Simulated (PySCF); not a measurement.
Work out the structure from these simulated measurements.

Formula: C9H10O2.

* Rotational structure: rotational constants A, B, C: 3.430, 0.580, 0.499 GHz [PBE0-D3(BJ)/def2-SVP]
* Dipole: 2.36 D [wB97X-D/def2-SVPD]
* Couplings: largest of the computed one-bond spin–spin couplings (means over like bonds): 13C–1H +171.4 (×2), 13C–1H +165.3 (×2), 13C–1H +151.8 (×3), 13C–1H +133.4 (×3) Hz [B3LYP/pcJ-1, spin–dipole term left out]
* 13C NMR: chemical shifts (computed TMS as zero) by class: 164.1 (1 C), 143.3 (1 C), 128.8 (2 C), 127.6 (2 C), 126.7 (1 C), 52.6 (1 C), 24.0 (1 C) ppm [GIAO KT2/pcSseg-2]
* UV, first state: lowest singlet excitation: 5.13 eV (242 nm, f = 0.008) [TDDFT wB97X-D/def2-SVPD]
* NMR, other nuclei: isotropic shieldings of nuclei other than C and H, by class: -47 (1 O), 150 (1 O) ppm [GIAO KT2/pcSseg-2]
* 1H NMR: chemical shifts (computed TMS as zero) by class: 8.07 (2 H), 7.18 (2 H), 3.76 (3 H), 2.42 (3 H) ppm [GIAO KT2/pcSseg-2]
* Polarisability: 114.9 au [wB97X-D/def2-SVPD]
* UV, strongest line: among the 10 lowest singlet transitions: S5 at 6.79 eV (183 nm, f = 0.717) [TDDFT wB97X-D/def2-SVPD]
* Triplet: lowest triplet excitation (Tamm–Dancoff): 3.83 eV [TDA wB97X-D/def2-SVPD]

Gas-phase values; electronic properties from PySCF, density fitting. Levels stand in brackets. The structure is a single PBE0-D3(BJ)/def2-SVP conformer in the gas phase; no vibrational or solvent corrections. NMR values are class means; diastereotopic atoms form classes of their own.

Question: Propose a structure and show how it fits.

Answer: Numbering: `[CH3:1][O:2][C:3](=[O:4])[c:5]1[cH:6][cH:7][c:8]([CH3:9])[cH:10][cH:11]1`. Its formula, C9H10O2, gives 5 degrees of unsaturation: 1 ring and 4 π bonds in the structure found (Kekulé form). 9 carbons fall into 7 classes; from least to most shielded: ester carbonyl carbon [C3] (164.1 ppm), substituted aromatic carbon [C8] (143.3 ppm), aromatic CH carbon [C6/C11] (128.8 ppm, 2 C), aromatic CH carbon [C7/C10] (127.6 ppm, 2 C), substituted aromatic carbon [C5] (126.7 ppm), methoxy carbon [C1] (52.6 ppm), benzylic-type carbon [C9] (24.0 ppm). Hydrogen classes from least to most shielded: 2 H on 2 aromatic CH carbons, C6/C11 (8.07 ppm), 2 H on 2 aromatic CH carbons, C7/C10 (7.18 ppm), 3 H on a methoxy carbon, C1 (3.76 ppm), 3 H on a benzylic-type carbon, C9 (2.42 ppm). The other shieldings belong to: -47 ppm, ester carbonyl oxygen [O4]; 150 ppm, ester single-bonded oxygen [O2]. The couplings run between: +171.4 Hz, aromatic CH carbon [C6] and its hydrogen (with 1 like pair); +165.3 Hz, aromatic CH carbon [C7] and its hydrogen (with 1 like pair); +151.8 Hz, methoxy carbon [C1] and its hydrogen (with 2 like pairs); +133.4 Hz, benzylic-type carbon [C9] and its hydrogen (with 2 like pairs). By its constants the optimised geometry is an asymmetric top. Structure: `c1cc(ccc1C)C(OC)=O`. Computed isomers that give other values at the same levels: `COCc1ccccc1C=O` (rotational constant A: 1.552 GHz; this holds for the one conformer computed); `CCOC(=O)c1ccccc1` (rotational constant A: 2.989 GHz; this holds for the one conformer computed); `COC(=O)c1ccccc1C` (rotational constant A: 2.061 GHz; this holds for the one conformer computed). The assignments are read from this structure; whether some other isomer fits the data as well wasn't checked.

Conformer computed: `[CH3:1][O:2][C:3](=[O:4])[c:5]1[cH:6][cH:7][c:8]([CH3:9])[cH:10][cH:11]1`: C1–O2–C3–O4 0°, O2–C3–C5–C6 -178°.

Wall time of the runs with 21 atoms in the input: TDDFT wB97X-D/def2-SVPD, 50 s on 2 threads; B3LYP/pcJ-1 indirect spin-spin coupling, 58 s on 2 threads; KT2/pcSseg-2 NMR shielding, 97 s on 2 threads; PBE0-D3(BJ)/def2-SVP geometry optimisation (4 runs), 1.7 to 10 min each on 1 to 2 threads. They ran on Intel Xeon 6975P-C (where recorded). The times give a sense of scale, and aren't a controlled comparison. Some hosts were shared with other jobs.
